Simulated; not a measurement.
# Worked example: SiH2Br2 + SiH3(CF3) → SiH2(SiH3)Br + CBrF3

Species: SiH2Br2 (dibromosilane) `Br[SiH2]Br`, singlet; SiH3(CF3), singlet; SiH2(SiH3)Br, singlet; CBrF3 (bromofluoroform) `FC(F)(F)Br`, singlet. The partners trade Br for SiH3: Si–Br and C–SiH3 bonds give way to Si–SiH3 and C–Br.

Shapes, held fixed at every level: PBE0-D4/def2-TZVP. Programs: an electronic-structure code. The zero-point and thermal change to 298 K, harmonic and unscaled (PBE0-D4/def2-TZVP), is -2.1 kJ/mol.

At CCSD(T)/def2-TZVPP; 1 Eh = 2625.50 kJ/mol:

```
     species   energy (Eh)
     SiH2Br2  -5435.757435
   SiH3(CF3)   -628.106956
SiH2(SiH3)Br  -3153.851061
       CBrF3  -2909.963939
```

Q: Work out ΔH(298 K) of the reaction at this level.

A: 
1. Products less reactants: (-3153.851061) + (-2909.963939) − [(-5435.757435) + (-628.106956)] = 0.049391 Eh = +129.7 kJ/mol.
2. With the thermal change: +129.7 + (-2.1) = +127.6 kJ/mol.

Other levels give +118.7 (PBE0-D4/def2-TZVPP) to +137.3 kJ/mol (BHLYP-D4/def2-TZVPP). No measured value is set beside it here. Relativity is left out for Br. Outer-core shells of Br are correlated in most correlated rows, in sets that cover them unevenly.

Cost: 32 timed runs behind this (inputs of 5 to 8 atoms) needed 1.4 s to 2.9 min of wall time each (median 3.8 s), on 2 to 4 threads of Arm Neoverse V1 or Arm Neoverse V2 (where recorded). Some hosts were shared, and the program was a development build.
